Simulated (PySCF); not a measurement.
AtO at ROHF-MP2

Level: ROHF-MP2. At aug-cc-pVDZ-PP with ECP60, O aug-cc-pVDZ; scalar-relativistic core potentials (PySCF 2.14).

| Quantity | Value |
| --- | --- |
| state | ²Π (doublet), unpaired electrons π ↑ |
| bond length | 2.057 Å |
| harmonic wavenumber | 562 cm⁻¹ |
| force constant | 2.77 mdyn/Å |
| rotational constant Be | 0.2680 cm⁻¹ |
| anharmonicity ωexe | 2.52 cm⁻¹ |
| vibration–rotation constant αe | 0.00147 cm⁻¹ |
| well depth De to At + O | 39.1 kcal/mol |
| dissociation energy D0 | 38.3 kcal/mol |

Correlated steps freeze 5 core orbitals. Correlated levels converge slowly with the basis: in double zeta they bind strong bonds too weakly, by up to about 1 eV, and carry superposition errors of some tenths. Spin–orbit coupling is left out, which matters for elements this heavy, above all for dissociation energies. The state was picked by a PBE0 search and need not be the measured ground state.
